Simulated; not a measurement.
Calculated with an electronic-structure code (gas phase, PBE0-D4/def2-TZVP geometries, no zero-point term in ΔE). CCSD(T)/CBS is the MP2 limit (def2-TZVPP, def2-QZVPP) plus CCSD(T) − MP2 in def2-TZVPP, frozen cores. Functionals use def2-TZVPP. B3LYP here is the variant with VWN-RPA as its local correlation; programs differ in this. For Br outer-core shells are correlated without core-valence functions, which leaves a few kJ/mol of doubt a bond. Scalar relativity is left out up to krypton. One conformer a species, not always the lowest.

`[Cl][Al]([Br])[Br]` + `CCC(C)=O` → `C[CH2][Al]([Cl])[Br]` + `CC(=O)Br`  (formal exchange of groups at the Al–Br bond)

(1) Is it downhill or uphill in electronic energy at CCSD(T)/CBS, and by how much? (Estimate.)

(2) What do these levels give: LDA (SPW92), B3LYP-D4, r2SCANh-D4, B2PLYP, PBE-QIDH, PBE, r2SCAN, LC-ωPBE, CCSD(T)/def2-SVP, HF/def2-TZVPP, CCSD/def2-TZVPP, SCS-MP2/def2-QZVPP? (An estimate is asked.)

Largest T1 diagnostic among the species: 0.013.

Answers

(1) The calculation gave: Uphill: ΔE = +1.62 eV.

(2) Computed: LDA (SPW92) 1.39, B3LYP-D4 1.46, r2SCANh-D4 1.52, B2PLYP 1.51, PBE-QIDH 1.63, PBE 1.32, r2SCAN 1.46, LC-ωPBE 1.64, CCSD(T)/def2-SVP 1.74, HF/def2-TZVPP 1.91, CCSD/def2-TZVPP 1.66, SCS-MP2/def2-QZVPP 1.61 eV.

At CCSD(T), def2-SVP lies +0.11 eV from the extrapolated value and def2-TZVPP −0.04 eV. From BLYP to BHLYP (50 % exact exchange), in def2-TZVPP and without D4, ΔE moves by +0.40 eV.

Wall-clock times of runs on species here (4 to 13 atoms): LC-wPBE/def2-TZVPP single point (2 runs), 1.5 to 4.1 s each; PBE0-D4/def2-TZVP vibrational analysis (4 runs), 48 s to 5.9 min each. They ran on 2 to 4 threads of various Arm Neoverse and Intel Xeon processors (where recorded). Some hosts were shared with other jobs. The program was a development build.
